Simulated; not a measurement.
Geometry (Å), basis def2-TZVPD:
```xyz
4

W     -0.03715    -0.06265    -0.05076
O      1.65437    -0.15396    -0.54203
O     -0.40035    -0.64889     1.57262
O     -0.91038     1.38235    -0.56105
```

Output of a run of the program:

```
WARN dft: RAYON_NUM_THREADS=1 ignored (pool sized by the plan → 1); use --threads N
Functional definition: PBE-QIDH
integrals: 0.22 GiB planned
1118 factors; integrals over basis functions are off by at most 1.2e-3 eV
mean field: 0.97 GiB planned
mean field evaluation 1: about -7940.7717 eV, gradient 5.1e1 eV
mean field evaluation 2: about -7940.9479 eV, gradient 5.1e1 eV
mean field evaluation 4: about -7951.5449 eV, gradient 4.3e0 eV
mean field evaluation 8: about -7951.7412 eV, gradient 4.6e-1 eV
mean field evaluation 16: about -7951.7549 eV, gradient 2.5e-2 eV
mean field -7951.75489256 eV, -292.2216024085 hartree, gradient 6.7e-6 eV, S^2 0.779867; 0 other end points of the search recorded, 0 dependent functions left out
7 core orbitals not correlated
reference -7951.75490831 eV, -292.2216029873 hartree; 13, 12 occupied and 143, 144 virtual orbitals, 1118 factors
second order -30.77682195 eV of doubles, -0.00000000 eV of singles
Total energy: -7962.01384896 eV, -292.5986121025 hartree
```

Problem. Write an input that produces this run.

Solution. One answer among several that fit: 
Input:
```yaml
crystal:
  periodic: [false, false, false]
  atoms:
    - {symbol: W, position_ang: [-0.03715064, -0.06264875, -0.05076044]}
    - {symbol: O, position_ang: [1.65437362, -0.15395893, -0.54203499]}
    - {symbol: O, position_ang: [-0.40034534, -0.64888629, 1.57261805]}
    - {symbol: O, position_ang: [-0.91038481, 1.38234614, -0.56104901]}
basis:
  gaussian:
    orbitals: def2-TZVPD
hamiltonian:
  xc: {name: PBE-QIDH}
total_charge: -1
magnetization: {spin_polarized: true, initial_magnetization: 1}
correlation: {electrons: outside_noble_gas}
```
